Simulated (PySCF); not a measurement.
Si(H)(F)(OMe)(NH2) (CH6FNOSi), SMILES O(C)[SiH](F)N. Atoms are numbered in the order given.

```xyz
11

Si     0.3831    -0.4133     0.2484
N      1.9027     0.2823     0.5519
F      0.1853    -0.9850    -1.2711
O     -0.7363     0.7872     0.4165
C     -2.0464     0.7781    -0.1091
H      0.1867    -1.5864     1.1292
H      2.7071    -0.2691     0.8268
H      2.1534     1.2036     0.2100
H     -2.4331     1.8091    -0.1100
H     -2.7233     0.1599     0.5088
H     -2.0718     0.3926    -1.1431
```

Geometry: B3LYP-D3(BJ)/def2-SVP. This is a generated structure with no PubChem entry under its InChIKey; it may be hypothetical. One conformer was computed; it need not be the lowest.

Two levels are set side by side: PBE/pcSseg-1 (PySCF) and PBE0/pcSseg-1 (PySCF). GIAO shifts against CFCl3 (¹⁹F), H2O (¹⁷O), NH3 (¹⁵N), TMS (²⁹Si), TMS (¹H), TMS (¹³C) at the same level; non-relativistic, no solvent, atoms listed together averaged. Differences are taken from unrounded values.

```csv
quantity,PBE0,PBE,PBE minus PBE0
δ(²⁹Si) of Si1 (ppm),-41.5,-42.7,-1.2
δ(¹⁵N) of N2 (ppm),33.9,38.6,4.7
δ(¹⁹F) of F3 (ppm),-145.2,-159.8,-14.7
δ(¹⁷O) of O4 (ppm),27.7,41.6,13.9
δ(¹³C) of C5 (ppm),54.8,56.5,1.8
δ(¹H) of H6 (ppm),4.71,4.97,0.26
```

Rough cost on one machine, each run with all the roots and properties that it gave: PBE0 against PBE within a factor of 2.
